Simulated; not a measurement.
**Nudged elastic band run: CH₅ClGeSe**

input.yaml

```yaml
crystal:
  periodic: [false, false, false]
  atoms:
    - { symbol: Cl, position_ang: [-2.040792, -1.367934, 0.327699] }
    - { symbol: C, position_ang: [-1.256394, 0.214235, -0.003203] }
    - { symbol: Ge, position_ang: [0.658664, 0.183355, 0.526029] }
    - { symbol: Se, position_ang: [1.901755, -1.369355, -0.77215] }
    - { symbol: H, position_ang: [-1.359333, 0.43553, -1.083205] }
    - { symbol: H, position_ang: [-1.792146, 0.996946, 0.570988] }
    - { symbol: H, position_ang: [1.252382, 1.61302, 0.360855] }
    - { symbol: H, position_ang: [0.7703, -0.308402, 1.989301] }
    - { symbol: H, position_ang: [1.954062, -0.443595, -1.933415] }
basis:
  gaussian: { orbitals: def2-SVP }
hamiltonian:
  xc: pbe
neb:
  order_check: false
  images: 7
  f_tol: 0.05
  max_iterations: 58
  final_atoms:
    - { symbol: Cl, position_ang: [-1.33265467, -1.58571923, -0.23074636] }
    - { symbol: C, position_ang: [-1.38283329, 0.21546182, 0.04988618] }
    - { symbol: Ge, position_ang: [0.25304369, 1.08714642, 0.94695633] }
    - { symbol: Se, position_ang: [1.76108807, -0.69677631, -0.3954521] }
    - { symbol: H, position_ang: [-1.58946145, 0.67208478, -0.93891632] }
    - { symbol: H, position_ang: [-2.26266879, 0.41109774, 0.69857353] }
    - { symbol: H, position_ang: [2.9836104, 0.158109, -0.50115104] }
    - { symbol: H, position_ang: [0.31158835, -0.02506716, 2.1157231] }
    - { symbol: H, position_ang: [1.34678569, -0.28253706, -1.76197432] }
  initial_path:
    images:
      - { positions_ang: [[-2.040792, -1.367934, 0.327699], [-1.256394, 0.214235, -0.003203], [0.658664, 0.183355, 0.526029], [1.901755, -1.369355, -0.77215], [-1.359333, 0.43553, -1.083205], [-1.792146, 0.996946, 0.570988], [1.252382, 1.61302, 0.360855], [0.7703, -0.308402, 1.989301], [1.954062, -0.443595, -1.933415]] }
      - { positions_ang: [[-1.97686386, -1.40754953, 0.31316249], [-1.28340231, 0.20836786, -0.01632778], [0.60149347, 0.25540643, 0.53066539], [1.92568881, -1.24951586, -0.74514616], [-1.37385042, 0.42513079, -1.10250936], [-1.85555738, 0.9711671, 0.5501953], [1.49826896, 1.34144244, 0.3798552], [0.72640464, -0.19158111, 2.00697315], [1.8263161, -0.39906812, -1.93396923]] }
      - { positions_ang: [[-1.91293572, -1.44716506, 0.29862599], [-1.31041062, 0.20250071, -0.02945257], [0.54432293, 0.32745787, 0.53530178], [1.94962262, -1.12967672, -0.71814232], [-1.38836785, 0.41473158, -1.12181371], [-1.91896875, 0.94538821, 0.5294026], [1.74415592, 1.06986487, 0.3988554], [0.68250928, -0.07476022, 2.0246453], [1.6985702, -0.35454123, -1.93452346]] }
      - { positions_ang: [[-1.84900758, -1.48678059, 0.28408948], [-1.33741894, 0.19663357, -0.04257735], [0.4871524, 0.3995093, 0.53993817], [1.97355643, -1.00983759, -0.69113849], [-1.40288527, 0.40433236, -1.14111807], [-1.98238013, 0.91960931, 0.5086099], [1.99004288, 0.79828731, 0.4178556], [0.63861392, 0.04206067, 2.04231745], [1.57082429, -0.31001435, -1.93507769]] }
      - { positions_ang: [[-1.78507944, -1.52639612, 0.26955298], [-1.36442725, 0.19076643, -0.05570213], [0.42998186, 0.47156073, 0.54457456], [1.99749024, -0.88999845, -0.66413465], [-1.4174027, 0.39393315, -1.16042242], [-2.04579151, 0.89383042, 0.4878172], [2.23592985, 0.52670974, 0.4368558], [0.59471856, 0.15888156, 2.0599896], [1.44307839, -0.26548746, -1.93563192]] }
      - { positions_ang: [[-1.67197325, -1.5412269, 0.14447814], [-1.36902876, 0.19694028, -0.02930506], [0.38574732, 0.62545715, 0.64517], [1.93838969, -0.84169291, -0.59696401], [-1.46041738, 0.46347106, -1.1050459], [-2.10001083, 0.77314725, 0.54050628], [2.42284999, 0.43455956, 0.20235409], [0.523936, 0.11289438, 2.07392297], [1.41900521, -0.26974986, -1.89221752]] }
      - { positions_ang: [[-1.55886706, -1.55605767, 0.01940331], [-1.37363027, 0.20311412, -0.00290798], [0.34151278, 0.77935358, 0.74576545], [1.87928915, -0.79338738, -0.52979338], [-1.50343207, 0.53300896, -1.04966937], [-2.15423015, 0.65246408, 0.59319536], [2.60977013, 0.34240937, -0.03214762], [0.45315345, 0.0669072, 2.08785635], [1.39493204, -0.27401226, -1.84880312]] }
      - { positions_ang: [[-1.44576086, -1.57088845, -0.10567153], [-1.37823178, 0.20928797, 0.0234891], [0.29727823, 0.93325, 0.84636089], [1.82018861, -0.74508185, -0.46262274], [-1.54644676, 0.60254687, -0.99429284], [-2.20844947, 0.53178091, 0.64588445], [2.79669027, 0.25025919, -0.26664933], [0.3823709, 0.02092002, 2.10178972], [1.37085886, -0.27827466, -1.80538872]] }
      - { positions_ang: [[-1.33265467, -1.58571923, -0.23074636], [-1.38283329, 0.21546182, 0.04988618], [0.25304369, 1.08714642, 0.94695633], [1.76108807, -0.69677631, -0.3954521], [-1.58946145, 0.67208478, -0.93891632], [-2.26266879, 0.41109774, 0.69857353], [2.9836104, 0.158109, -0.50115104], [0.31158835, -0.02506716, 2.1157231], [1.34678569, -0.28253706, -1.76197432]] }
```

Command:

```bash
$ dft run input.yaml --threads 2 --pin off --max-ram 3072MiB --backend cpu --events-out ev --progress --plain --runs-dir out
```

Output, in part (warnings, iteration lines, the closing report on the highest movable image, with atoms numbered from 0):

```
NEB end point (image 0): max|allowed force component| = 4.972e-3 eV/Å (the criterion of neb.relax_end_points is 1.000e-2)
NEB end point (image 8): max|allowed force component| = 1.535e-2 eV/Å (the criterion of neb.relax_end_points is 1.000e-2)
NEB iter   1: max|band force component| = 3.055e0 eV/Å  barrier→ = 3.0837 eV  barrier← = 1.7342 eV  Δτ_max = 0.2000 Å  (248 SCF iters)
NEB iter   2: max|band force component| = 9.752e-1 eV/Å  barrier→ = 2.3116 eV  barrier← = 0.9620 eV  Δτ_max = 0.2000 Å  (229 SCF iters)
NEB iter   3: max|band force component| = 6.193e-1 eV/Å  barrier→ = 1.8777 eV  barrier← = 0.5282 eV  Δτ_max = 0.1890 Å  (201 SCF iters)
NEB iter   4: max|band force component| = 4.748e-1 eV/Å  barrier→ = 1.7428 eV  barrier← = 0.3933 eV  CI = image 4  Δτ_max = 0.1228 Å  (201 SCF iters)
NEB iter   5: max|band force component| = 2.392e-1 eV/Å  barrier→ = 1.7822 eV  barrier← = 0.4327 eV  CI = image 4  Δτ_max = 0.1010 Å  (206 SCF iters)
NEB iter   6: max|band force component| = 1.609e-1 eV/Å  barrier→ = 1.7683 eV  barrier← = 0.4188 eV  CI = image 4  Δτ_max = 0.0837 Å  (204 SCF iters)
NEB iter   7: max|band force component| = 1.204e-1 eV/Å  barrier→ = 1.7652 eV  barrier← = 0.4157 eV  CI = image 4  Δτ_max = 0.0317 Å  (201 SCF iters)
NEB iter   8: max|band force component| = 6.419e-2 eV/Å  barrier→ = 1.7639 eV  barrier← = 0.4144 eV  CI = image 4  Δτ_max = 0.0229 Å  (204 SCF iters)
NEB iter   9: max|band force component| = 2.447e-2 eV/Å  barrier→ = 1.7635 eV  barrier← = 0.4140 eV  CI = image 4  Δτ_max = 0.0000 Å  (402 SCF iters)
Total energy: -135462.80731138 eV, -4978.1663487046 hartree
Atom 0 at    -1.721333    -1.509263     0.096737 Å, force     0.003789     0.003437     0.004040 eV/Å
Atom 1 at    -1.342953     0.241471    -0.008848 Å, force     0.008271    -0.000671    -0.003101 eV/Å
Atom 2 at     0.441531     0.804078     0.757931 Å, force     0.005649    -0.012055     0.013917 eV/Å
Atom 3 at     1.986702    -1.018494    -0.495876 Å, force     0.009772     0.001372    -0.006176 eV/Å
Atom 4 at    -1.409204     0.549348    -1.070606 Å, force    -0.003888     0.002179    -0.000485 eV/Å
Atom 5 at    -2.119501     0.795653     0.558765 Å, force    -0.003955     0.003183    -0.008160 eV/Å
Atom 6 at     1.983534     0.677854    -0.048190 Å, force    -0.007628     0.003123    -0.001571 eV/Å
Atom 7 at     0.591808    -0.103574     2.041725 Å, force    -0.003572     0.002714    -0.001688 eV/Å
Atom 8 at     1.677914    -0.483274    -1.848740 Å, force    -0.008438    -0.003282     0.003224 eV/Å
Dipole moment:     0.014461     0.294066    -0.194242 e Å
```

The forces met the threshold. A vibrational analysis at the climbing image gives one clearly imaginary mode, 426i cm⁻¹: a first-order saddle point. The orbitals stay closed-shell, which can raise the energy where a bond breaks towards radicals; this wasn't checked here.

Final band (atoms are numbered from 1 in the order of the input):

| image | path coordinate (Å) | energy (kcal/mol) | Ge3–H7 (Å) | Se4–H7 (Å) |
| --- | --- | --- | --- | --- |
| 0 | 0.00 | 0.0 | 1.56 | 3.26 |
| 1 | 0.50 | 1.0 | 1.55 | 3.15 |
| 2 | 0.99 | 9.7 | 1.54 | 2.76 |
| 3 | 1.49 | 30.8 | 1.56 | 2.26 |
| 4 | 1.98 | 40.7 | 1.74 | 1.75 |
| 5 | 2.43 | 39.1 | 2.20 | 1.53 |
| 6 | 2.88 | 35.3 | 2.65 | 1.49 |
| 7 | 3.32 | 31.9 | 3.04 | 1.49 |
| 8 | 3.77 | 31.1 | 3.23 | 1.50 |

Time of the run: 2.5 min on 2 threads of Arm Neoverse V2, on a shared host, peak memory 0.18 GiB.
